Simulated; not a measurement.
Tc4+, configuration [Kr] 4d3. Calculated with a radial shooting solver on a logarithmic mesh with Libxc functionals: scalar-relativistic Kohn-Sham, PBEsol, spin-polarised, spherical densities, point nucleus; open shells are filled with parallel spins first (spin-orbit coupling, left out, can overturn this in heavy ions).

Normalised radial functions P(r) = r R(r), r in bohr:

r         4s down  4d down
0.001983   0.0688   0.0000
0.002958   0.0962   0.0000
0.004378   0.1306   0.0001
0.006531   0.1723   0.0002
0.009666   0.2138   0.0006
0.01442    0.2424   0.0017
0.02151    0.2296   0.0050
0.03184    0.1405   0.0140
0.0475    -0.0519   0.0372
0.07029   -0.2918   0.0889
0.1049    -0.4042   0.1898
0.1552    -0.1510   0.3323
0.2315     0.4048   0.4456
0.3454     0.5995   0.3609
0.5111    -0.0766  -0.0277
0.7625    -0.9883  -0.5841
1.128     -1.0441  -0.8964
1.684     -0.4513  -0.7393
2.491     -0.0795  -0.3488
3.717     -0.0039  -0.0756

4s down: eigenvalue -117.69 eV, 3 radial nodes at r = 0.0434, 0.174, 0.496 bohr, <r> = 1.04 bohr, 90 % of the charge inside 1.51 bohr. 4d down (empty): eigenvalue -47.477 eV, 1 radial node at r = 0.500 bohr, <r> = 1.44 bohr, 90 % of the charge inside 2.20 bohr.

The run behind this took 0.25 s (wall time) on one thread (processor not recorded).
